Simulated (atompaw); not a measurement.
# Before and after: PAW (atompaw) potential for Lr

- Element: Lr
- Generator: atompaw 4.2.0.5
- Type: PAW
- Functional: PBE
- Relativity: non-relativistic
- Frozen core: [Xe] 4f14 5d10
- Valence charge: 25
- Reference configuration: 5f14 6s2 6p6 6d0 7s1.75 7p1.25
- Partial waves: 6s (bound): rc 2.10 bohr; 7s (bound): rc 3.00 bohr; 6p (bound): rc 1.90 bohr; 7p (bound): rc 3.00 bohr; 6d (bound, empty): rc 2.70 bohr; 6d channel at 1.55 Ry: rc 3.00 bohr; 5f (bound): rc 1.25 bohr; 5f channel at 1.5 Ry: rc 1.25 bohr
- Local potential: troulliermartins scheme with l = 4 at 0 Ry, radius 2.65 bohr
- Core correction: smooth core density matched at 2.65 bohr
- Augmentation charge: sinc compensation charge, radius 2.20 bohr; PAW radius 3.00 bohr; waves and projectors: custom rrkj gramschmidtortho

Change: wave 6s (bound): rc 2.10 bohr becomes 6s (bound): rc 2.94 bohr.

Cutoffs: the cutoffs (Ry, on a coarse ladder) from which the occupation-weighted sum of valence levels, in a spherical-Bessel basis at the reference potential, stays within 10 and 1 mRy of its value at 400 Ry; they do not see the model core or the augmentation charge, which bear on the density cutoff.

Task: What does the change do?

Result: The potential gets neither clearly harder nor softer (140 Ry and 230 Ry → 140 Ry and 230 Ry); the f channel sets the loose cutoff, while the largest relative change is in s, which becomes softer; neither file shows a bound ghost.

```tsv
quantity	base	changed
cutoff, loose	140 Ry	140 Ry
cutoff, tight	230 Ry	230 Ry
loose cutoff by channel (10 mRy a level)	s 10 Ry, p 18 Ry, f 80 Ry	s 6 Ry, p 18 Ry, f 80 Ry
bound ghosts	none	none
s: phases at 3.02 bohr within 0.05 rad from the reference energy up to (Ry; the scan ends near 5)	1.0	1.2
p: phases at 3.02 bohr within 0.05 rad from the reference energy up to (Ry; the scan ends near 5)	2.8	2.8
d: phases at 3.02 bohr within 0.05 rad from the reference energy up to (Ry; the scan ends near 5)	2.2	2.2
f: phases at 3.02 bohr within 0.05 rad from the reference energy up to (Ry; the scan ends near 5)	3.7	3.7
lowest overlap eigenvalue by channel	s 0.35, p 0.45, d 0.75, f 0.33	s 0.52, p 0.45, d 0.75, f 0.33
```

 The cutoffs see the waves, projectors and local potential, not the compensation charge or the core.

Two timed runs behind this took 1.2 s of wall time each, on one thread (processor not recorded).
